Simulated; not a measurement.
`C[Se][Zr]([F])([F])[F]`, relaxed with RKS PBE0-D4/def2-TZVP from a GFN2-xTB geometry. The force threshold is 0.005 eV/Å; the program also tests the step.

The species carries charge 0 and has multiplicity 1. Zr takes the def2 core potential.

Start:

```xyz
9

C     0.674    0.066    1.314
Se   -1.329    0.143    1.078
Zr   -0.705   -0.065   -1.325
F     0.442    1.367   -1.592
F    -2.335    0.005   -2.184
F     0.203   -1.679   -1.381
H     1.116    0.948    0.839
H     0.887    0.077    2.381
H     1.048   -0.863    0.870
```

```tsv
step	energy (eV)	largest force (eV/Å)	largest move (Å)
1	-75861.8445	1.346	0.000
2	-75862.0553	0.564	0.191
3	-75862.0770	0.227	0.072
4	-75862.0810	0.065	0.035
5	-75862.0828	0.040	0.037
6	-75862.0840	0.039	0.055
7 (rejected)	-75862.0808	0.415	0.016
8	-75862.0842	0.006	0.008
9	-75862.0843	0.006	0.024
10	-75862.0843	0.004	0.012
11	-75862.0844	0.053	0.058
13	-75862.0846	0.018	0.019
15	-75862.0848	0.078	0.060
17	-75862.0855	0.019	0.035
19 (rejected)	-75862.0854	0.120	0.087
21	-75862.0869	0.086	0.098
23	-75862.0882	0.112	0.091
25	-75862.0897	0.030	0.054
27	-75862.0897	0.031	0.008
29	-75862.0908	0.013	0.053
31	-75862.0909	0.028	0.012
33	-75862.0912	0.057	0.066
35	-75862.0915	0.002	0.011
37 (rejected)	-75862.0915	0.044	0.047
39	-75862.0916	0.015	0.018
41 (rejected)	-75862.0916	0.012	0.009
42	-75862.0916	0.003	0.004
```

End:

```xyz
9

C     0.701    0.177    1.410
Se   -1.234    0.455    1.125
Zr   -0.774   -0.142   -1.307
F     0.509    1.077   -1.991
F    -2.387   -0.070   -2.292
F    -0.005   -1.876   -1.364
H     1.126    1.112    1.766
H     0.821   -0.612    2.148
H     1.242   -0.120    0.505
```

Run time 3.7 min (4 threads of an Arm Neoverse V2 on a shared host); peak host memory 0.78 GiB.
